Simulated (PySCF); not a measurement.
Method: TPSSh-D3(BJ)/def2-TZVP // B3LYP-D3(BJ)/def2-TZVP run with PySCF.

```python
import json, numpy as np
from pyscf import gto, dft
from fastk import lowrank_exchange
atoms = """
C     -1.484562    -0.014400     0.264677
C     -0.330368    -0.179911    -0.692513
O     -0.485200    -0.452963    -1.856216
Ge     1.545281     0.084508     0.042990
H     -2.434557    -0.141353    -0.253846
H     -1.439613     0.972874     0.732200
H     -1.396306    -0.749399     1.069492
H      1.730097    -0.736226     1.334294
H      1.744980     1.573121     0.386229
H      2.550249    -0.356253    -1.027308
"""
def scf(charge, spin, dm0=None):
    mol = gto.M(atom=atoms, basis='def2-tzvp', ecp={}, charge=charge, spin=spin, verbose=4, max_memory=3780)
    mf = dft.KS(mol, xc='tpssh').density_fit(auxbasis="def2-universal-jkfit")
    mf.disp = 'd3bj'
    mf.grids.level = 3
    mf.conv_tol = 1e-8
    mf.max_cycle = 60
    mf.kernel(dm0)
    if not mf.converged:
        mf = mf.newton().run(mf.mo_coeff, mf.mo_occ).undo_soscf()
    return mf
mf = scf(0, 0)
lowrank_exchange(mf)  # same exchange matrices as the stock routine, built faster for response steps
e, occ = np.ravel(mf.mo_energy), np.ravel(mf.mo_occ)
ev = 27.211386245988
occupied, empty = np.sort(e[occ > 0]) * ev, np.sort(e[occ == 0]) * ev
print("highest occupied levels (eV):", np.round(occupied[-6:], 3))
print("lowest empty levels (eV):", np.round(empty[:6], 3))
res = dict(converged=bool(mf.converged), energy=mf.e_tot, dispersion=float(mf.get_dispersion()) if mf.do_disp() else 0.0, nlc=bool(mf.do_nlc()), nao=mf.mol.nao, cycles=mf.cycles,
           occupied=occupied[-8:].tolist(), empty=empty[:8].tolist(), dipole=mf.dip_moment().tolist(), s2=float(mf.spin_square()[0]),
           mulliken=mf.mulliken_pop(verbose=3)[1].tolist(), meta_lowdin=mf.mulliken_meta(verbose=3)[1].tolist())
mf.grids = dft.gen_grid.Grids(mf.mol).set(level=2).build()  # coarser grid for the response steps
for singlet, n in ((True, 6), (False, 3)):
    td = mf.TDA(); td.singlet = singlet; td.nstates = n; td.conv_tol = 1e-4; td.kernel(); td.analyze(verbose=3)
    res["singlets" if singlet else "triplets"] = dict(e=(td.e * ev).tolist(), converged=np.ravel(td.converged).tolist(), f=td.oscillator_strength().tolist() if singlet else None)
dm = mf.make_rdm1()
res["vertical"] = []
for charge, spin in [(1, 1)]:
    ion = scf(charge, spin, np.array([dm / 2, dm / 2]) if dm.ndim == 2 else dm.sum(0))
    res["vertical"].append(dict(charge=charge, spin=spin, energy=ion.e_tot, converged=bool(ion.converged), s2=float(ion.spin_square()[0]), homo=float(np.ravel(ion.mo_energy)[np.ravel(ion.mo_occ) > 0].max() * ev)))
json.dump(res, open("result.json", "w"))
```

Output (fastk is a local helper that only speeds up exchange builds; the second block of atomic charges is the meta-Löwdin one):

```
nuclear repulsion = 253.078058839865
number of shells = 73
number of NR pGTOs = 286
number of NR cGTOs = 177
basis = def2-tzvp
ecp = {}

******** <class 'pyscf.df.df_jk.DFRKS'> ********
method = DFRKS
initial guess = minao
damping factor = 0
level_shift factor = 0
DIIS = <class 'pyscf.scf.diis.CDIIS'>
diis_start_cycle = 1
diis_space = 8
diis_damp = 0
SCF conv_tol = 1e-08
SCF conv_tol_grad = None
SCF max_cycles = 60
direct_scf = False
XC library pyscf.dft.libxc version 7.1.2
    S. Lehtola, C. Steigemann, M. J. T. Oliveira, and M. A. L. Marques,  SoftwareX 7, 1–5 (2018)
XC functionals = tpssh
    V. N. Staroverov, G. E. Scuseria, J. Tao, and J. P. Perdew,  J. Chem. Phys. 119, 12129 (2003)
radial grids:
    Treutler-Ahlrichs [JCP 102, 346 (1995); DOI:10.1063/1.469408] (M4) radial grids

becke partition: Becke, JCP 88, 2547 (1988); DOI:10.1063/1.454033
grids dens level: 3
symmetrized grids: False
small_rho_cutoff = 0
Initial guess from minao.
tot grids = 121808
******** <class 'pyscf.df.df.DF'> ********
auxbasis = def2-universal-jkfit
Calc dispersion correction with DFTD3.
Parameters: xc=tpssh, version=d3bj, atm=False
init E= -2231.60672384457
  HOMO = -0.284874758282534  LUMO = -0.120672761704455  gap/eV = 4.46816
cycle= 1 E= -2231.90329682065  delta_E= -0.297  |g|= 1.11  |ddm|= 2.39
  HOMO = -0.0842805214017872  LUMO = -0.00424217107528153  gap/eV = 2.17795
cycle= 2 E= -2230.82270395455  delta_E= 1.08  |g|= 2.51  |ddm|=  5.6
  HOMO = -0.238419501428801  LUMO = -0.0670731752509752  gap/eV = 4.66257
cycle= 3 E= -2232.02582517451  delta_E= -1.2  |g|= 0.505  |ddm|= 5.34
  HOMO = -0.221841109469047  LUMO = -0.060875877351684  gap/eV = 4.38009
cycle= 4 E= -2232.06831274215  delta_E= -0.0425  |g|= 0.12  |ddm|=  0.4
  HOMO = -0.221838985587205  LUMO = -0.055887992744033  gap/eV = 4.51576
cycle= 5 E= -2232.07010743464  delta_E= -0.00179  |g|= 0.037  |ddm|= 0.11
  HOMO = -0.225332026999773  LUMO = -0.0596664448607527  gap/eV = 4.50799
cycle= 6 E= -2232.0704860779  delta_E= -0.000379  |g|= 0.0127  |ddm|= 0.0619
  HOMO = -0.224206203580046  LUMO = -0.0579642059598626  gap/eV = 4.52368
cycle= 7 E= -2232.07052205022  delta_E= -3.6e-05  |g|= 0.00308  |ddm|= 0.0136
  HOMO = -0.224727451908983  LUMO = -0.0584402370158443  gap/eV = 4.52491
cycle= 8 E= -2232.0705243112  delta_E= -2.26e-06  |g|= 0.000386  |ddm|= 0.0062
  HOMO = -0.224716307962446  LUMO = -0.0584096936070608  gap/eV = 4.52543
cycle= 9 E= -2232.07052435175  delta_E= -4.05e-08  |g|= 9.91e-05  |ddm|= 0.000381
  HOMO = -0.224706633516924  LUMO = -0.0584026743792236  gap/eV = 4.52536
cycle= 10 E= -2232.07052435373  delta_E= -1.98e-09  |g|= 3.14e-05  |ddm|= 0.000118
  HOMO = -0.224710359260364  LUMO = -0.05840589011747  gap/eV = 4.52538
Extra cycle  E= -2232.0705243536  delta_E= 1.38e-10  |g|= 4.12e-05  |ddm|= 5.75e-05
converged SCF energy = -2232.0705243536
highest occupied levels (eV): [-11.567  -9.964  -9.873  -9.137  -9.129  -6.115]
lowest empty levels (eV): [-1.589  0.441  0.756  1.035  1.573  1.732]
Calc dispersion correction with DFTD3.
Parameters: xc=tpssh, version=d3bj, atm=False
Dipole moment(X, Y, Z, Debye): -0.36451,  0.48521,  2.26364
 ** Mulliken atomic charges  **
charge of    0C =     -0.30905
charge of    1C =      0.10494
charge of    2O =     -0.24356
charge of    3Ge =      0.05825
charge of    4H =      0.13353
charge of    5H =      0.13211
charge of    6H =      0.13226
charge of    7H =     -0.00671
charge of    8H =     -0.00471
charge of    9H =      0.00295
 ** Mulliken atomic charges  **
charge of    0C =     -0.36775
charge of    1C =      0.22977
charge of    2O =     -0.37345
charge of    3Ge =      0.29036
charge of    4H =      0.12861
charge of    5H =      0.13089
charge of    6H =      0.13312
charge of    7H =     -0.06371
charge of    8H =     -0.05872
charge of    9H =     -0.04912
tot grids = 78896

******** <class 'pyscf.tdscf.rks.TDA'> for <class 'pyscf.df.df_jk.DFRKS'> ********
nstates = 6 singlet
deg_eia_thresh = 1.000e-03
wfnsym = None
conv_tol = 0.0001
eigh lindep = 1e-12
eigh level_shift = 0
eigh max_cycle = 100

Excitation energies (eV)
[3.7614966  6.14390826 6.66900926 6.76590266 7.04458058 7.16517386]

** Singlet excitation energies and oscillator strengths **
Excited State   1:      3.76150 eV    329.61 nm  f=0.0026
Excited State   2:      6.14391 eV    201.80 nm  f=0.0022
Excited State   3:      6.66901 eV    185.91 nm  f=0.0072
Excited State   4:      6.76590 eV    183.25 nm  f=0.2598
Excited State   5:      7.04458 eV    176.00 nm  f=0.0027
Excited State   6:      7.16517 eV    173.04 nm  f=0.0076

******** <class 'pyscf.tdscf.rks.TDA'> for <class 'pyscf.df.df_jk.DFRKS'> ********
nstates = 3 triplet
deg_eia_thresh = 1.000e-03
wfnsym = None
conv_tol = 0.0001
eigh lindep = 1e-12
eigh level_shift = 0
eigh max_cycle = 100

Excitation energies (eV)
[3.04561135 5.75480327 5.85820887]

** Triplet excitation energies and oscillator strengths **
Excited State   1:      3.04561 eV    407.09 nm  f=0.0000
Excited State   2:      5.75480 eV    215.44 nm  f=0.0000
Excited State   3:      5.85821 eV    211.64 nm  f=0.0000

nuclear repulsion = 253.078058839865
number of shells = 73
number of NR pGTOs = 286
number of NR cGTOs = 177
basis = def2-tzvp
ecp = {}

******** <class 'pyscf.df.df_jk.DFUKS'> ********
method = DFUKS
initial guess = minao
damping factor = 0
level_shift factor = 0
DIIS = <class 'pyscf.scf.diis.CDIIS'>
diis_start_cycle = 1
diis_space = 8
diis_damp = 0
SCF conv_tol = 1e-08
SCF conv_tol_grad = None
SCF max_cycles = 60
direct_scf = False
number electrons alpha = 29  beta = 28
XC library pyscf.dft.libxc version 7.1.2
    S. Lehtola, C. Steigemann, M. J. T. Oliveira, and M. A. L. Marques,  SoftwareX 7, 1–5 (2018)
XC functionals = tpssh
    V. N. Staroverov, G. E. Scuseria, J. Tao, and J. P. Perdew,  J. Chem. Phys. 119, 12129 (2003)
radial grids:
    Treutler-Ahlrichs [JCP 102, 346 (1995); DOI:10.1063/1.469408] (M4) radial grids

becke partition: Becke, JCP 88, 2547 (1988); DOI:10.1063/1.454033
grids dens level: 3
symmetrized grids: False
small_rho_cutoff = 0
tot grids = 121808
******** <class 'pyscf.df.df.DF'> ********
auxbasis = def2-universal-jkfit
Calc dispersion correction with DFTD3.
Parameters: xc=tpssh, version=d3bj, atm=False
init E= -2232.0705243536
  alpha nocc = 29  HOMO = -0.224707016069864  LUMO = -0.0584020587414287
  beta  nocc = 28  HOMO = -0.335469171636157  LUMO = -0.224707016069878

WARN: HOMO -0.224707016069864 >= LUMO -0.224707016069878

cycle= 1 E= -2231.67740894519  delta_E= 0.393  |g|= 0.347  |ddm|= 0.749
  alpha nocc = 29  HOMO = -0.542616134224643  LUMO = -0.415651035639733
  beta  nocc = 28  HOMO = -0.540591807790826  LUMO = -0.538765208586297
  HOMO = -0.540591807791  LUMO = -0.538765208586  gap/eV = 0.04970
cycle= 2 E= -2231.17364577996  delta_E= 0.504  |g|= 0.971  |ddm|= 1.05
  alpha nocc = 29  HOMO = -0.518325192354553  LUMO = -0.316715896738835
  beta  nocc = 28  HOMO = -0.559361688225573  LUMO = -0.448732900684199
  HOMO = -0.518325192355  LUMO = -0.448732900684  gap/eV = 1.89370
cycle= 3 E= -2231.73420583743  delta_E= -0.561  |g|= 0.143  |ddm|= 0.81
  alpha nocc = 29  HOMO = -0.507774938541955  LUMO = -0.303426711890708
  beta  nocc = 28  HOMO = -0.528529841220729  LUMO = -0.430000294231526
  HOMO = -0.507774938542  LUMO = -0.430000294232  gap/eV = 2.11636
cycle= 4 E= -2231.74278288169  delta_E= -0.00858  |g|= 0.0787  |ddm|= 0.128
  alpha nocc = 29  HOMO = -0.518119315576072  LUMO = -0.31448632207848
  beta  nocc = 28  HOMO = -0.52331364312969  LUMO = -0.428735842600013
  HOMO = -0.518119315576  LUMO = -0.4287358426  gap/eV = 2.43225
cycle= 5 E= -2231.74480825739  delta_E= -0.00203  |g|= 0.0363  |ddm|= 0.0656
  alpha nocc = 29  HOMO = -0.51733961888285  LUMO = -0.3096948742498
  beta  nocc = 28  HOMO = -0.529808709593569  LUMO = -0.425276406304512
  HOMO = -0.517339618883  LUMO = -0.425276406305  gap/eV = 2.50517
cycle= 6 E= -2231.74534494734  delta_E= -0.000537  |g|= 0.0152  |ddm|= 0.0272
  alpha nocc = 29  HOMO = -0.519272441075307  LUMO = -0.311488764505349
  beta  nocc = 28  HOMO = -0.531341916766865  LUMO = -0.425680475411163
  HOMO = -0.519272441075  LUMO = -0.425680475411  gap/eV = 2.54677
cycle= 7 E= -2231.74541219399  delta_E= -6.72e-05  |g|= 0.00466  |ddm|= 0.0091
  alpha nocc = 29  HOMO = -0.519623172755698  LUMO = -0.311602246384943
  beta  nocc = 28  HOMO = -0.531626272393267  LUMO = -0.425458387772821
  HOMO = -0.519623172756  LUMO = -0.425458387773  gap/eV = 2.56235
cycle= 8 E= -2231.74542433129  delta_E= -1.21e-05  |g|= 0.00102  |ddm|= 0.00394
  alpha nocc = 29  HOMO = -0.519777075212582  LUMO = -0.311768410075985
  beta  nocc = 28  HOMO = -0.531430195968506  LUMO = -0.425497381218634
  HOMO = -0.519777075213  LUMO = -0.425497381219  gap/eV = 2.56548
cycle= 9 E= -2231.74542549758  delta_E= -1.17e-06  |g|= 0.000403  |ddm|= 0.00156
  alpha nocc = 29  HOMO = -0.519789681541656  LUMO = -0.311792692756292
  beta  nocc = 28  HOMO = -0.531467735379397  LUMO = -0.425488077381175
  HOMO = -0.519789681542  LUMO = -0.425488077381  gap/eV = 2.56608
cycle= 10 E= -2231.7454257232  delta_E= -2.26e-07  |g|= 0.000184  |ddm|= 0.000693
  alpha nocc = 29  HOMO = -0.519773361026947  LUMO = -0.311785934163233
  beta  nocc = 28  HOMO = -0.531476801883572  LUMO = -0.425477896357556
  HOMO = -0.519773361027  LUMO = -0.425477896358  gap/eV = 2.56591
cycle= 11 E= -2231.74542576492  delta_E= -4.17e-08  |g|= 0.000113  |ddm|= 0.000322
  alpha nocc = 29  HOMO = -0.519786022672193  LUMO = -0.311804368753251
  beta  nocc = 28  HOMO = -0.531488895034051  LUMO = -0.425484731753642
  HOMO = -0.519786022672  LUMO = -0.425484731754  gap/eV = 2.56607
cycle= 12 E= -2231.7454257743  delta_E= -9.38e-09  |g|= 4.34e-05  |ddm|= 0.000131
  alpha nocc = 29  HOMO = -0.519788818939678  LUMO = -0.31180801886655
  beta  nocc = 28  HOMO = -0.531475414826613  LUMO = -0.425489250619741
  HOMO = -0.51978881894  LUMO = -0.42548925062  gap/eV = 2.56602
Extra cycle  E= -2231.74542577378  delta_E= 5.19e-10  |g|= 6.73e-05  |ddm|= 7.02e-05
converged SCF energy = -2231.74542577378  <S^2> = 0.75498312  2S+1 = 2.0049769
```

Cost: about 9 core-minutes (a rough figure).
